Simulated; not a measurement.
Trial structure: MoH6, start shape: pentagonal pyramidal.

```xyz
7

Mo     0.0000     0.0000    -0.0849
H      0.0000     0.0000     1.8697
H      1.9356     0.0000    -0.3570
H      0.5981     1.8408    -0.3570
H     -1.5659     1.1377    -0.3570
H     -1.5659    -1.1377    -0.3570
H      0.5981    -1.8408    -0.3570
```
Charge 0, spin multiplicity 1.

Level of theory: PBE/def2-TZVP with def2 ECPs, restricted.

After 7 energy evaluations the energy has fallen by 3.97 eV and the intended bonds are there, in a shape that is six-coordinate with largest angles of 117° and 117°. The end point (C5v): minimum.

Final geometry:
```xyz
7

Mo     0.0000     0.0000     0.2814
H      0.0000     0.0000     1.9991
H      1.4884     0.0000    -0.4561
H      0.4599     1.4155    -0.4561
H     -1.2041     0.8748    -0.4561
H     -1.2041    -0.8748    -0.4561
H      0.4599    -1.4155    -0.4561
```

Another start of this set ends 0.092 eV lower at this level (six-coordinate with largest angles of 117° and 117°; that end against this one: sorted bond angles differing by up to 52°; C3v). Bonds are judged by distance (1.2 times the sum of covalent radii, 1.32 for bridging hydrogen, 1.5 where pieces are held stiffly; atoms across a flat four-ring of two O, N, S or halogen bridges, and doubly bridged s-block atoms, are not joined).
